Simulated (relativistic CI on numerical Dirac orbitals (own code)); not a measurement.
Radial Dirac CI calculation of Rn3+.

Command:

```sh
python run_levels.py task.json out
```

Input:

```
atom Rn  Z=86  charge=3  electrons=83
nucleus A=222  rms_radius_fm=5.6915
hamiltonian dirac-coulomb  breit=on  qed=on  c_scale=1
orbitals kli  potential=per-configuration
slater_scale 1
correlation none
mixing on
grid step=0.0125 r_max=64.9
scf mixing=0.05 start=green max_iterations=150 tolerance=2e-08 node_fill=0.05
configurations
  [Xe] 4f14 5d10 6s2 6p3
  [Xe] 4f14 5d10 6s 6p4
  [Xe] 4f14 5d10 6s2 6p2 6d
  [Xe] 4f14 5d10 6s2 6p 6d2
  [Xe] 4f14 5d10 6p5
end
```

Output:

```
SCF 1: [Xe] 4f14 5d10 6s2 6p3
 iter      energy (Ha)   residual   last orbital (Ha)
    1    -23542.479842   3.58e+00     -2.38613
    2    -23551.576419   3.30e+00     -2.26866
    3    -23598.133831   6.09e-01     -1.36247
    4    -23598.446531   4.82e-01     -1.37702
    5    -23599.612846   8.00e-02     -1.38756
    6    -23599.615354   1.67e-02     -1.37957
    7    -23599.612982   2.56e-02     -1.38000
    8    -23599.618024   2.75e-03     -1.38192
    9    -23599.618548   4.01e-04     -1.38227
   10    -23599.618544   3.19e-04     -1.38227
   11    -23599.618482   1.31e-04     -1.38222
   12    -23599.618500   8.28e-06     -1.38223
   13    -23599.618500   1.38e-07     -1.38225
   14    -23599.618500   1.30e-07     -1.38225
   15    -23599.618500   7.97e-09     -1.38225
SCF 2: [Xe] 4f14 5d10 6s 6p4
 iter      energy (Ha)   residual   last orbital (Ha)
    1    -23542.140997   3.57e+00     -2.38613
    2    -23551.197398   3.29e+00     -2.26828
    3    -23597.562852   5.96e-01     -1.35774
    4    -23597.797342   5.00e-01     -1.36893
    5    -23598.991077   6.70e-02     -1.38576
    6    -23598.991537   1.67e-02     -1.37893
    7    -23598.990818   2.01e-02     -1.37942
    8    -23598.994195   3.11e-03     -1.38097
    9    -23598.994793   7.71e-04     -1.38147
   10    -23598.994744   3.78e-04     -1.38143
   11    -23598.994684   1.11e-04     -1.38135
   12    -23598.994700   8.94e-06     -1.38136
   13    -23598.994699   2.15e-07     -1.38138
   14    -23598.994699   1.26e-07     -1.38138
   15    -23598.994699   2.47e-09     -1.38138
SCF 3: [Xe] 4f14 5d10 6s2 6p2 6d
 iter      energy (Ha)   residual   last orbital (Ha)
    1    -23542.318293   3.57e+00     -1.37283
    2    -23551.354636   3.29e+00     -1.29779
    3    -23597.578476   5.90e-01     -0.79320
    4    -23597.792477   5.01e-01     -0.79827
    5    -23598.986802   5.69e-02     -0.80433
    6    -23598.986101   1.77e-02     -0.80180
    7    -23598.986074   1.37e-02     -0.80142
    8    -23598.988111   2.75e-03     -0.80194
    9    -23598.988693   8.96e-04     -0.80219
   10    -23598.988635   4.60e-04     -0.80217
   11    -23598.988567   9.78e-05     -0.80212
   12    -23598.988581   7.91e-06     -0.80213
   13    -23598.988580   2.23e-07     -0.80214
   14    -23598.988580   1.67e-07     -0.80214
   15    -23598.988580   9.35e-09     -0.80214
SCF 4: [Xe] 4f14 5d10 6s2 6p 6d2
 iter      energy (Ha)   residual   last orbital (Ha)
    1    -23542.111281   3.55e+00     -1.37283
    2    -23551.086620   3.27e+00     -1.29933
    3    -23597.013807   5.58e-01     -0.80633
    4    -23596.988798   5.68e-01     -0.80573
    5    -23598.315707   2.69e-02     -0.83001
    6    -23598.314864   2.10e-02     -0.82958
    7    -23598.316450   3.22e-03     -0.82948
    8    -23598.316695   1.84e-03     -0.82958
    9    -23598.317098   9.36e-04     -0.82988
   10    -23598.317026   3.76e-04     -0.82984
   11    -23598.316979   6.31e-05     -0.82979
   12    -23598.316983   3.45e-05     -0.82979
   13    -23598.316987   2.59e-07     -0.82980
      ... 2 steps not shown
SCF 5: [Xe] 4f14 5d10 6p5
 iter      energy (Ha)   residual   last orbital (Ha)
    1    -23541.684761   3.56e+00     -2.38613
    2    -23550.704292   3.28e+00     -2.26793
    3    -23596.898637   5.84e-01     -1.35541
    4    -23597.070278   5.12e-01     -1.36382
    5    -23598.277800   5.49e-02     -1.38509
    6    -23598.277218   1.66e-02     -1.37954
    7    -23598.277713   1.59e-02     -1.37959
    8    -23598.279915   3.36e-03     -1.38083
    9    -23598.280520   1.06e-03     -1.38151
   10    -23598.280448   4.50e-04     -1.38143
   11    -23598.280392   8.27e-05     -1.38132
   12    -23598.280403   9.90e-06     -1.38133
   13    -23598.280402   2.32e-07     -1.38134
   14    -23598.280402   1.56e-07     -1.38134
   15    -23598.280402   3.19e-09     -1.38134
orbital energies (Ha): 5s -8.6384  5p1/2 -6.8388  5p3/2 -5.6518  5d3/2 -3.0687  5d5/2 -2.9077  6s -2.0143  6p1/2 -1.5540  6p3/2 -1.3822
configuration averages (Ha): Dirac-Coulomb, Breit, QED
  6s2 6p3                     -23599.618500   29.371369   20.394662
  6s 6p4                      -23598.994699   29.371445   20.392060
  6s2 6p2 6d                  -23598.988580   29.369829   20.394558
  6s2 6p 6d2                  -23598.316988   29.368169   20.394436
  6p5                         -23598.280402   29.371496   20.389376
levels: no., configuration, term, J, E (cm-1), weight
   1 6s2 6p3                4S*  3/2              0.0  0.45
   2 6s2 6p3                2D*  3/2          31136.3  0.51
   3 6s2 6p3                2D*  5/2          39982.1  0.99
   4 6s2 6p3                2P*  1/2          47490.5  0.98
   5 6s2 6p3                2P*  3/2          79135.3  0.56
   6 6s2 6p2 6d             4F   3/2         118113.7  0.39
   7 6s 6p4                 4P   5/2         118132.2  0.47
   8 6s2 6p2 6d             4F   5/2         133027.2  0.32
   9 6s 6p4                 4P   3/2         139926.8  0.37
  10 6s 6p4                 4P   1/2         140683.2  0.49
  11 6s2 6p2 6d             2P   3/2         150217.6  0.47
  12 6s2 6p2 6d             2F   5/2         151143.6  0.51
  13 6s2 6p2 6d             4D   1/2         151329.5  0.73
  14 6s2 6p2 6d             4D   3/2         152392.3  0.46
lowest total energy -23550.042752 Ha
end: converged
```

Against the reference input this run has: SCF mixing 0.05. The reference run ends at -23550.042752 Ha with Breit and QED terms. The change (SCF mixing 0.05) leaves the energy and the levels as they were.

With so few configurations and no correlation, terms lie too far apart (by 10 to 50 % or more near neutrality), their order can be wrong, and levels of other configurations are missing.
